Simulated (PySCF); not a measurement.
Species: CH5BClP.
Bonds: C1–B2, B2–P3, B2–Cl4. Hydrogens: H5, H6, H7 on C1; H8, H9 on P3.

Theory: MP2 and CCSD/aug-cc-pVDZ in PySCF, restricted Hartree–Fock reference, frozen core, non-relativistic, gas phase, PBE0-D3(BJ)/def2-SVP geometry.

E(HF) = -865.76512 Eh.

Question: How large is the problem?

Answer: 145 basis functions and 48 electrons; 12 orbitals frozen, which leaves o = 12 correlated occupied and v = 121 virtual orbitals. That is o·v = 1452 singles and o·v(o·v + 1)/2 = 1054878 distinct closed-shell doubles amplitudes before symmetry; the costliest CCSD step grows as o²v⁴ = 3.1 × 10^10.

Question: What are the MP2 and CCSD correlation energies?

Answer: MP2 -0.5125 Eh and CCSD -0.5680 Eh, which gives totals of -866.27767 and -866.33313 Eh. That is 0.644 eV for each correlated electron at CCSD (1491 kJ/mol in all, 0.066 % of the total energy); MP2 gives 90.2 % of the CCSD value.

Question: What is the T1 diagnostic?

Answer: 0.0139, below the customary warning level of 0.02. It is the norm of the spatial-orbital singles amplitudes over the root of the number of correlated electrons, so the norm is 0.068.

Question: How does correlation change the dipole moment?

Answer: HF gives 1.67 D and CCSD (unrelaxed density) 1.41 D, a change of -0.26 D.

No triples correction and no basis-set extrapolation were made.

The job also held the EOM ionisation roots. On one thread of an x86-64 server (shared host), this took 94 s wall.

Conformer computed: `[CH3:1][B:2]([PH2:3])[Cl:4]`: H–P3–B2–C1 144°, H–P3–B2–C1 44°.

One conformer stands for the species.
